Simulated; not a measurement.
Consider the formal exchange of groups at a C–C bond: `CCC=S` + `BO` → `CCBO` + `C=S`.

Gas-phase electronic energies from the program, PBE0-D4/def2-TZVP geometries. CCSD(T)/CBS is the MP2 limit (def2-TZVPP, def2-QZVPP) plus CCSD(T) − MP2 in def2-TZVPP, frozen cores. This one scheme is used for every species. DFT in def2-TZVPP. B3LYP here is the variant with VWN-RPA as its local correlation; programs differ in this. Each species was taken in one conformer, which may not be the lowest.

`CCC=S`:

Z-matrix (Å, degrees):
```
C
C 1 1.528
H 1 1.092 2 110.7
H 1 1.091 2 110.4 3 119.8
H 1 1.093 2 111.4 3 -120.2
C 2 1.486 1 111.5 3 63.3
H 2 1.091 1 111.2 3 -59.4
H 2 1.099 1 108.8 3 -178.2
S 6 1.608 2 126.5 1 -119.8
H 6 1.095 2 114.4 1 59.1
```

`BO`:

Cartesian coordinates in Å:
```
B 0.192 -0.094 0.363
O -0.096 -0.214 -0.949
H 0.997 -0.857 0.810
H -0.346 0.744 1.034
H -0.747 0.421 -1.258
```

`CCBO`:

Cartesian coordinates in Å:
```
C 1.235 0.743 -0.126
C -0.165 0.365 0.353
B -0.614 -1.085 -0.047
O -1.873 -1.397 -0.438
H 1.288 0.772 -1.217
H 1.541 1.724 0.244
H 1.975 0.013 0.214
H -0.896 1.120 0.034
H -0.182 0.391 1.454
H 0.149 -2.012 0.000
H -2.458 -0.634 -0.472
```

`C=S`:

Z-matrix (Å, degrees):
```
C
S 1 1.599
H 1 1.090 2 122.2
H 1 1.090 2 122.2 3 -180.0
```

Q: Is it downhill or uphill in electronic energy at CCSD(T)/CBS, and by how much? (Estimate.)

A: the program gave: Downhill: ΔE = -13.0 kJ/mol.

Q: What do these levels give: B97M-V, B3LYP-D4, r2SCANh-D4, r2SCAN0-D4, PBE, CCSD(T)/def2-SVP? (An estimate is asked.)

A: The calculation gave: B97M-V -14.3, B3LYP-D4 -10.4, r2SCANh-D4 -11.5, r2SCAN0-D4 -11.8, PBE -12.7, CCSD(T)/def2-SVP -10.3 kJ/mol.

Largest T1 diagnostic among the species: 0.016.

Leaving LDA and LC-ωPBE aside and taking each functional with its dispersion term where it has one, the values, not all of them listed here, spread over 5.1 kJ/mol, from B97M-V to revPBE-D4.

Wall times of runs on species here (4 to 11 atoms): revPBE-D4/def2-TZVPP single point (4 runs), 0.55 to 4.5 s each; CCSD(T)/def2-SVP single point (4 runs), 0.3 to 8.1 s each; B3LYP-D4/def2-TZVPP single point (4 runs), 0.85 to 9.5 s each; B97M-V/def2-TZVPP single point (4 runs), 2.3 to 15 s each; CCSD(T)/def2-QZVPP single point (2 runs), 19 to 37 s each; PBE0-D4/def2-TZVP vibrational analysis (4 runs), 12 s to 4 min each. They ran on 2 threads of AMD EPYC 7B13 or Arm Neoverse V1 (where recorded). Some hosts were shared, and the program was a development build.
